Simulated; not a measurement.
The numbers below are computed, except where a source is named.
All-electron atom: the gold ion Au+ in [Xe] 4f14 5d10. Level of theory: scalar-relativistic Kohn-Sham, BLYP, spin-polarised, spherical densities, point nucleus (a radial shooting solver on a logarithmic mesh with Libxc functionals).

Unscreened Slater integrals over Kohn-Sham orbitals (eV). They are taken over the spin-up orbitals. Empty in this configuration: 6s.

integral     value
F0(5d,5d)   15.662
F2(5d,5d)   7.9472
F4(5d,5d)   5.2048
F0(5d,5p)   18.271
F2(5d,5p)   8.7876
G1(5d,5p)   10.446
G3(5d,5p)   6.4322
F0(5d,4f)   20.637
F2(5d,4f)   4.5730
F4(5d,4f)   2.0923
G1(5d,4f)   1.4383
G3(5d,4f)   1.3627
G5(5d,4f)   1.0925
F0(5d,5s)   18.994
G2(5d,5s)   6.6984
F0(5d,6s)   10.944
G2(5d,6s)   2.7390
F0(5p,5p)   22.824
F2(5p,5p)   12.275
F0(5p,4f)   28.189
F2(5p,4f)   8.7080
G2(5p,4f)   3.2784
G4(5p,4f)   2.7815
F0(5p,5s)   24.373
G1(5p,5s)   16.202
F0(5p,6s)   11.587
G1(5p,6s)  0.79404
F0(4f,4f)   49.911
F2(4f,4f)   24.795
F4(4f,4f)   15.791
F6(4f,4f)   11.430
F0(4f,5s)   31.721
G3(4f,5s)   4.3204
F0(4f,6s)   12.192
G3(4f,6s)  0.29475
F0(5s,5s)   26.384
F0(5s,6s)   11.742
G0(5s,6s)  0.42887
F0(6s,6s)   9.2565

Time and hardware: the run behind this took 0.41 s of wall time on one thread (processor not recorded).
